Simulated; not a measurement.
Program: an electronic-structure code. Geometries: PBE0-D4/def2-TZVP. ΔE: electronic, gas phase. CBS: MP2 limit from def2 TZ/QZ plus the TZ coupled-cluster correction, frozen cores. DFT in def2-TZVPP. One conformer a species, not always the lowest.

Consider the formal exchange of groups at a B–C bond: `C=CB[SiH2][SiH3]` + `COC(F)F` → `COB[SiH2][SiH3]` + `C=CC(F)F`.

Question: Is it downhill or uphill in electronic energy at CCSD(T)/CBS, and by how much? (Best estimate.)

Answer: the program gave: Downhill: ΔE = -113.7 kJ/mol.

Question: What do these levels give: PBE-D4, PBE0, MP2/def2-TZVPP, SCS-MP2/def2-TZVPP, HF/def2-QZVPP, MP2/def2-QZVPP? (An estimate is asked.)

Answer: The calculation gave: PBE-D4 -108.0, PBE0 -107.6, MP2/def2-TZVPP -111.1, SCS-MP2/def2-TZVPP -112.5, HF/def2-QZVPP -105.6, MP2/def2-QZVPP -112.8 kJ/mol.

Largest T1 diagnostic among the species: 0.015.

In def2-TZVPP, CCSD(T) changes the Hartree–Fock value by −6.4 kJ/mol (the triples alone add +0.6 kJ/mol) and MP2 changes it by −6.3 kJ/mol.

Wall-clock times of runs on species here: CCSD(T)/def2-TZVPP single point (4 runs), 2.6 s to 16 min each. They ran on 2 to 4 threads of various AMD EPYC and Arm Neoverse processors (where recorded), plus one NVIDIA H100 GPU for one of the runs. Some shared hosts and GPUs; development build.
